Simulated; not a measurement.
Basis sets compared for (MeMg-mu-H)2 (C₂H₈Mg₂). Total charge 0; singlet. Geometry r2SCAN-D4/def2-SVP. The program on 2 threads of Intel Xeon Platinum 8259CL on a shared host; times are rough, and most runs start from earlier orbitals.

Cartesian coordinates in Å:
```
C 3.0718 0.6054 1.5560
C -3.0707 -0.6147 -1.5546
Mg 1.2337 0.2665 0.6169
Mg -1.2338 -0.2237 -0.6336
H -0.5927 0.1794 1.0992
H 0.5916 -0.1268 -1.1178
H 3.0138 1.3924 2.3290
H 3.8613 0.9135 0.8478
H 3.4495 -0.2992 2.0670
H -3.0211 -0.5348 -2.6550
H -3.4372 -1.6338 -1.3329
H -3.8664 0.0757 -1.2219
```

Binding counts from free atoms (C triplet, Mg singlet, H doublet) in the same basis, without a counterpoise term.

```csv
level,functions,energy (Eh),HOMO (eV),LUMO (eV),binding per atom (eV),wall time
HF/STO-3G,36,-473.6808,-7.08,9.18,3.48,0.2 s
PBE-D4/def2-SVP,104,-480.5858,-5.60,-1.96,3.06,1.6 s
PBE0-D4/def2-SVP,104,-480.6461,-6.80,-1.35,3.05,1.8 s
```

Estimate the rows for HF/def2-TZVP, PBE-D4/def2-TZVP (with forces), PBE0-D4/def2-TZVP.


```
                         level  functions  energy (Eh)  HOMO (eV)  LUMO (eV)  binding per atom (eV)  wall time
                  HF/def2-TZVP        174    -479.6176      -9.61       0.85                   2.32      1.6 s
PBE-D4/def2-TZVP (with forces)        174    -480.8232      -5.63      -1.96                   3.06        3 s
             PBE0-D4/def2-TZVP        174    -480.8804      -6.80      -1.33                   3.04        3 s
```
